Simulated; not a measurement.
Reactions of `[SiH3]C[SiH2]C=S`.

Isolated molecules relaxed with PBE0-D4/def2-TZVP; ΔE leaves out vibrations. CCSD(T)/CBS is the MP2 limit (def2-TZVPP, def2-QZVPP) plus CCSD(T) − MP2 in def2-TZVPP, frozen cores. This one scheme is used for every species. Double bonds are as drawn, so ΔE can hold a change between cis and trans. DFT in def2-TZVPP. For Br, Ge, Se outer-core shells are correlated without core-valence functions, which leaves a few kJ/mol of doubt a bond. Scalar relativity is left out up to krypton. One conformer a species, not always the lowest.

```
                                                                         reaction  B2PLYP (kcal/mol)  ωB97M-V (kcal/mol)  CCSD(T)/CBS(def2) (kcal/mol)
                          `[SiH3]C[SiH2]C=S` + `BBO` → `B[SiH2]C[SiH3]` + `OBC=S`               -3.1                -2.1                          -2.7
           `[SiH3]C[SiH2]C=S` + `[GeH3][Br]` → `[SiH3]C[SiH2]Br` + `S=[CH][GeH3]`               -0.8                 0.0                          -1.5
                `[SiH3]C[SiH2]C=S` + `SB(Cl)Cl` → `[SiH3]C[SiH2]Cl` + `S=CB(S)Cl`               -8.1                -7.1                          -7.7
                             `[SiH3]C[SiH2]C=S` + HCl → `[SiH3]C[SiH2]Cl` + `C=S`              -24.3               -23.4                         -22.9
                        `[SiH3]C[SiH2]C=S` + `COCO` → `CO[SiH2]C[SiH3]` + `OCC=S`              -30.4               -29.4                         -29.1
`[SiH3]C[SiH2]C=S` + `C=C([SiH3])[SeH]` → `[SiH3]C[SiH2][SeH]` + `C=C([SiH3])C=S`              -21.8               -21.5                         -21.5
                          `[SiH3]C[SiH2]C=S` + `NCF` → `FCNC[SiH3]` + `[SiH3]C=S`               21.6                23.0                          23.0
                `[SiH3]C[SiH2]C=S` + `O/C=C\Cl` → `O[SiH2]C=S` + `[SiH3]C/C=C/Cl`              -26.6               -24.5                         -26.1
                              `[SiH3]C[SiH2]C=S` + H–F → `F[SiH2]C=S` + `C[SiH3]`              -32.9               -30.0                         -29.0
                     `[SiH3]C[SiH2]C=S` + propene → `C/C=C\C[SiH3]` + `[SiH3]C=S`               11.0                12.3                          12.0
```

Largest T1 diagnostic: 0.016, for `C=S`.

Wall times of runs on species here (2 to 15 atoms): PBE0-D4/def2-TZVPP single point (29 runs), 0.15 to 6 s each on 2 to 4 threads, plus one NVIDIA H100 GPU for one of the runs; CCSD(T)/def2-QZVPP single point (4 runs), 0.75 to 31 s each on 2 threads, plus one NVIDIA H100 GPU for one of the runs; PBE0-D4/def2-TZVP relaxation (29 runs), 0.65 to 96 s each on 2 to 4 threads, plus one NVIDIA H100 GPU for one of the runs; PBE0-D4/def2-TZVP vibrational analysis (21 runs), 1.2 s to 6.8 min each on 2 to 4 threads. They ran on various AMD EPYC, Arm Neoverse and Intel Xeon processors (where recorded). Some hosts and some GPUs were shared, and the program was a development build.
